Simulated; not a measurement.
Results of a calculation; reference values are marked as such.
All-electron atom: the nobelium ion No70+ in [Ar] 3d10 4s2 4p2 (the NIST ground configuration).

Code: a radial shooting solver on a logarithmic mesh with Libxc functionals. Model: Dirac Kohn-Sham, Wu-Cohen GGA, spin-unpolarised, spherical densities, finite nucleus; open shells fill j = l - 1/2 first; Fermi nuclear charge, rms radius 5.9 fm (estimated from 0.836 A^(1/3) + 0.57 fm).

Energy parts (eV):
total: -877088.96
kinetic: 1180372.16
electron-nucleus: -2177567.71
Hartree: 130771.41
exchange-correlation: -10664.81

Orbitals (lengths in bohr, moments of r in powers of bohr; <r^-3> diverges for s and p1/2; r(max) is where P^2 peaks; r(90%) holds 90 % of the orbital's charge):
| orbital | occ. | eigenvalue (eV) | r(90%) | r(max) | <r^-3> | <r^2> |
|---|---|---|---|---|---|---|
| 1s1/2 | 2 | -154171.7 | 0.0218 | 0.006638 | - | 0.0001930 |
| 2s1/2 | 2 | -33723.18 | 0.0763 | 0.04111 | - | 0.002779 |
| 2p1/2 | 2 | -32862.65 | 0.0653 | 0.02828 | - | 0.001858 |
| 2p3/2 | 4 | -26350.47 | 0.0807 | 0.03858 | 52040 | 0.003000 |
| 3s1/2 | 2 | -11989.98 | 0.182 | 0.1159 | - | 0.01756 |
| 3p1/2 | 2 | -11600.64 | 0.174 | 0.1063 | - | 0.01550 |
| 3p3/2 | 4 | -9997.011 | 0.201 | 0.1259 | 14200 | 0.02094 |
| 3d3/2 | 4 | -9409.979 | 0.178 | 0.09561 | 2561 | 0.01537 |
| 3d5/2 | 6 | -9100.826 | 0.184 | 0.1006 | 1846 | 0.01676 |
| 4s1/2 | 2 | -5903.248 | 0.348 | 0.2439 | - | 0.06772 |
| 4p1/2 | 2 | -5728.712 | 0.343 | 0.2374 | - | 0.06505 |
| 4p3/2 | 0 | -5161.504 | 0.380 | 0.2672 | 5292 | 0.08049 |

The highest occupied level is 4p1/2 at -5728.7 eV. Summed over all electrons, <r^2> = 0.5991 bohr^2, which gives a Langevin (diamagnetic) susceptibility term of -0.475 x 10^-6 cm^3/mol. For comparison, the ionisation energy in NIST's Atomic Spectra Database is 5750 eV (theoretical). In exact Kohn-Sham theory the highest level is minus the ionisation energy, but local and semilocal functionals leave it too shallow, through self-interaction and a potential that decays too fast; potentials with the right tail come closer. The density falls to 0.001 e/bohr^3 at r = 0.64 bohr. The electron density at the nucleus is 1.45e+07 e/bohr^3.

Beside tabulated values, note that spin-unpolarised runs miss the spin-polarisation part of the exchange energy of open shells.

The calculation behind this needed 0.08 s (wall time) on one thread (processor not recorded).
